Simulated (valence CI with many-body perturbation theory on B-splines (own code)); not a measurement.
E1 transitions of Fr LXXIII

Level of theory: relativistic CI+MBPT: five valence electrons over a frozen Dirac-Fock core [Ne], radial functions for each j: 11 s, 11 p, 10 d, 8 f, 5 g, 2 h, with the one-electron correlation potential Σ1, the two-electron term Σ2, the three-electron term Σ3, Breit, model QED; selected CI, second order for the rest, scaled by the run's own slope (own B-spline code, finite nucleus).

No measured spectrum was set against this ion. As an estimate, large intervals hold to a few tenths of a per cent, small ones and those within an open d or f shell to about a per cent. Among the levels kept, up to 3300 cm⁻¹ of a level comes from second order outside the variational space, and about a tenth of that is noise between levels of different J, which matters for small intervals.

Lines 51 to 100 of 579 in falling wavelength, among levels below 2434.9 eV, chosen from the strongest by gf and those to the six lowest levels. Wavelengths and rates use the calculated energies. Electric multipoles are in the length gauge, E1 and E2 with the static RPA response of the core. Weak lines are less certain than strong ones. Lines between different terms over intervals too small for the method are left out, as are lines whose strength nearly cancels. The highest levels of a list are the least certain.

Levels are named by their leading jj configuration (3d3/2^4 stands for four electrons in 3d with j = 3/2), which in mixed levels can hold well under half, so a name can repeat and another be missing. Letters in brackets count levels of one name in rising energy.

```csv
λ vac (nm),Upper,Lower,A (s⁻¹),S (a.u.) with core polarisation,S without
4.947,(3s 3p1/2^2 3d5/2^2) J=7/2,(3s^2 3p1/2 3d5/2^2) J=7/2,2.52e+10,1.20e-02,1.22e-02
4.944,(3s^2 3p1/2 3p3/2 3d3/2) J=1/2 [a],(3s^2 3p1/2 3p3/2^2) J=1/2,9.36e+09,1.12e-03,1.13e-03
4.943,(3s 3p1/2^2 3p3/2 3d5/2) J=5/2 [b],(3s^2 3p1/2 3p3/2 3d5/2) J=5/2 [b],2.61e+10,9.33e-03,9.45e-03
4.918,(3s^2 3p1/2 3p3/2 3d3/2) J=3/2 [a],(3s^2 3p1/2 3p3/2^2) J=1/2,4.57e+09,1.07e-03,1.09e-03
4.914,(3s 3p1/2 3p3/2^3) J=3/2 [b],(3s^2 3p3/2^3) J=3/2,3.98e+10,9.33e-03,9.46e-03
4.854,(3s 3p1/2^2 3d3/2 3d5/2) J=5/2 [b],(3s^2 3p1/2 3d3/2 3d5/2) J=7/2 [a],3.05e+10,1.03e-02,1.05e-02
4.840,(3p1/2^2 3p3/2^2 3d3/2) J=5/2,(3s 3p1/2 3p3/2^2 3d3/2) J=7/2 [b],3.97e+10,1.33e-02,1.35e-02
4.813,(3s 3p1/2^2 3p3/2 3d3/2) J=5/2 [b],(3s^2 3p1/2 3p3/2 3d3/2) J=7/2,7.11e+10,2.35e-02,2.38e-02
4.796,(3s 3p1/2 3p3/2^2 3d5/2) J=7/2 [c],(3s^2 3p3/2^2 3d5/2) J=9/2,5.17e+10,2.25e-02,2.28e-02
4.784,(3s 3p1/2 3p3/2^2 3d5/2) J=9/2 [c],(3s^2 3p3/2^2 3d5/2) J=9/2,4.42e+10,2.39e-02,2.42e-02
4.773,(3s 3p1/2^2 3d3/2 3d5/2) J=3/2 [b],(3s^2 3p1/2 3d3/2 3d5/2) J=5/2 [a],4.11e+10,8.83e-03,8.94e-03
4.754,(3s 3p1/2^2 3p3/2^2) J=3/2,(3s^2 3p1/2 3p3/2^2) J=3/2,2.68e+10,5.68e-03,5.75e-03
4.746,(3s 3p1/2^2 3p3/2 3d5/2) J=7/2 [b],(3s^2 3p1/2 3p3/2 3d5/2) J=9/2,6.08e+10,2.57e-02,2.60e-02
4.743,(3p1/2^2 3p3/2^3) J=3/2,(3s 3p1/2 3p3/2^3) J=5/2,1.04e+11,2.18e-02,2.21e-02
4.733,(3s 3p1/2 3p3/2 3d3/2^2) J=5/2 [e],(3s^2 3p3/2 3d3/2^2) J=7/2,5.23e+10,1.64e-02,1.66e-02
4.717,(3s 3p1/2^2 3p3/2 3d3/2) J=3/2 [b],(3s^2 3p1/2 3p3/2 3d3/2) J=5/2 [a],3.97e+10,8.23e-03,8.34e-03
4.701,(3s 3p1/2 3p3/2^2 3d3/2) J=5/2 [e],(3s^2 3p3/2^2 3d3/2) J=7/2,6.13e+10,1.88e-02,1.91e-02
4.686,(3s 3p1/2 3p3/2^2 3d5/2) J=5/2 [c],(3s^2 3p3/2^2 3d5/2) J=7/2,3.51e+10,1.07e-02,1.08e-02
4.681,(3s 3p1/2 3p3/2 3d3/2^2) J=5/2 [a],(3s 3p1/2 3p3/2^2 3d3/2) J=7/2 [a],4.36e+10,1.33e-02,1.34e-02
4.674,(3s^2 3p1/2 3p3/2 3d3/2) J=5/2 [a],(3s^2 3p1/2 3p3/2^2) J=5/2,1.21e+10,3.67e-03,3.72e-03
4.653,(3s 3p1/2^2 3p3/2^2) J=1/2,(3s^2 3p1/2 3p3/2^2) J=3/2,5.06e+08,5.03e-05,5.08e-05
4.596,(3p1/2^2 3p3/2^2 3d3/2) J=7/2,(3s 3p1/2 3p3/2^2 3d3/2) J=9/2,1.23e+11,4.71e-02,4.77e-02
4.573,(3s 3p1/2^2 3d3/2^2) J=5/2,(3s 3p1/2^2 3p3/2 3d3/2) J=3/2 [b],3.14e+10,8.90e-03,9.01e-03
4.570,(3s^2 3p1/2 3p3/2 3d3/2) J=3/2 [a],(3s^2 3p1/2 3p3/2^2) J=5/2,3.82e+10,7.20e-03,7.29e-03
4.521,(3s 3p1/2^2 3p3/2 3d3/2) J=1/2 [b],(3s^2 3p1/2 3p3/2 3d3/2) J=3/2 [a],8.85e+10,8.08e-03,8.18e-03
4.483,(3s 3p1/2^2 3p3/2 3d5/2) J=7/2 [b],(3s^2 3p1/2 3p3/2 3d5/2) J=7/2 [a],2.93e+10,1.04e-02,1.05e-02
4.470,(3p1/2^2 3p3/2^2 3d3/2) J=1/2,(3p1/2^2 3p3/2^3) J=3/2,1.25e+11,1.10e-02,1.11e-02
4.443,(3s^2 3p1/2 3p3/2 3d3/2) J=5/2 [a],(3s^2 3p1/2 3p3/2^2) J=3/2,2.80e+08,7.28e-05,7.40e-05
4.429,(3s^2 3p1/2 3p3/2 3d3/2) J=7/2,(3s^2 3p1/2 3p3/2^2) J=5/2,3.25e+09,1.12e-03,1.13e-03
4.378,(3s^2 3p1/2^2 3d3/2) J=3/2,(3s^2 3p1/2^2 3p3/2) J=3/2,1.94e+10,3.21e-03,3.25e-03
4.369,(3s^2 3p1/2 3p3/2 3d3/2) J=1/2 [a],(3s^2 3p1/2 3p3/2^2) J=3/2,8.61e+09,7.09e-04,7.17e-04
4.349,(3s^2 3p1/2 3p3/2 3d3/2) J=3/2 [a],(3s^2 3p1/2 3p3/2^2) J=3/2,3.20e+08,5.20e-05,5.21e-05
4.228,(3p1/2^2 3p3/2^2 3d3/2) J=5/2,(3s 3p1/2 3p3/2^2 3d3/2) J=7/2 [a],4.29e+10,9.61e-03,9.75e-03
4.073,(3s^2 3p1/2 3d3/2 3d5/2) J=9/2,(3s^2 3p1/2 3p3/2 3d5/2) J=9/2,2.44e+10,8.12e-03,8.21e-03
4.043,(3s^2 3p1/2 3p3/2^2) J=5/2,(3s^2 3p1/2^2 3d5/2) J=5/2,7.72e+07,1.51e-05,1.53e-05
3.948,(3s^2 3p1/2 3p3/2 3d3/2) J=1/2 [b],(3s^2 3p1/2 3p3/2^2) J=1/2,2.32e+09,1.41e-04,1.44e-04
3.910,(3s^2 3p1/2 3p3/2 3d3/2) J=3/2 [b],(3s^2 3p1/2 3p3/2^2) J=1/2,2.30e+09,2.72e-04,2.75e-04
3.898,(3s^2 3p1/2 3p3/2 3d3/2) J=5/2 [b],(3s^2 3p1/2 3p3/2^2) J=5/2,4.88e+09,8.57e-04,8.68e-04
3.774,(3s 3p1/2^2 3d3/2 3d5/2) J=9/2,(3s 3p1/2^2 3p3/2 3d5/2) J=9/2,2.96e+10,7.86e-03,7.95e-03
3.736,(3s^2 3p1/2 3p3/2 3d3/2) J=5/2 [b],(3s^2 3p1/2 3p3/2^2) J=3/2,7.25e+08,1.12e-04,1.13e-04
3.687,(3s^2 3p1/2 3p3/2 3d3/2) J=3/2 [b],(3s^2 3p1/2 3p3/2^2) J=5/2,5.68e+09,5.62e-04,5.72e-04
3.572,(3s^2 3p1/2 3p3/2 3d3/2) J=1/2 [b],(3s^2 3p1/2 3p3/2^2) J=3/2,1.36e+10,6.13e-04,6.20e-04
3.541,(3s^2 3p1/2 3p3/2 3d3/2) J=3/2 [b],(3s^2 3p1/2 3p3/2^2) J=3/2,5.36e+08,4.70e-05,4.81e-05
3.218,(3s 3p1/2^2 3d5/2^2) J=7/2,(3s^2 3p1/2 3d3/2 3d5/2) J=5/2 [b],5.59e+10,7.36e-03,7.43e-03
2.858,(3s 3p1/2^2 3d3/2 3d5/2) J=7/2 [b],(3s^2 3p1/2 3d3/2^2) J=5/2,1.44e+11,1.33e-02,1.34e-02
2.849,(3s^2 3p1/2 3p3/2 3d5/2) J=3/2 [a],(3s^2 3p1/2 3p3/2^2) J=1/2,4.49e+09,2.05e-04,2.07e-04
2.834,(3s^2 3p1/2 3p3/2 3d5/2) J=7/2 [a],(3s^2 3p1/2 3p3/2^2) J=5/2,2.26e+09,2.03e-04,2.05e-04
2.784,(3s 3p1/2^2 3d5/2^2) J=5/2,(3s 3p1/2^2 3p3/2 3d5/2) J=3/2 [b],1.54e+11,9.87e-03,9.97e-03
2.768,(3s 3p1/2^2 3d5/2^2) J=9/2,(3s 3p1/2^2 3p3/2 3d5/2) J=7/2 [b],1.49e+11,1.56e-02,1.57e-02
2.753,(3s^2 3p3/2^2 3d5/2) J=1/2,(3s^2 3p3/2^3) J=3/2,2.64e+11,5.44e-03,5.50e-03
```

Time and hardware: the calculation behind this needed 2.7 min on one thread of Arm Neoverse V1. The host was shared, so the time is rough.
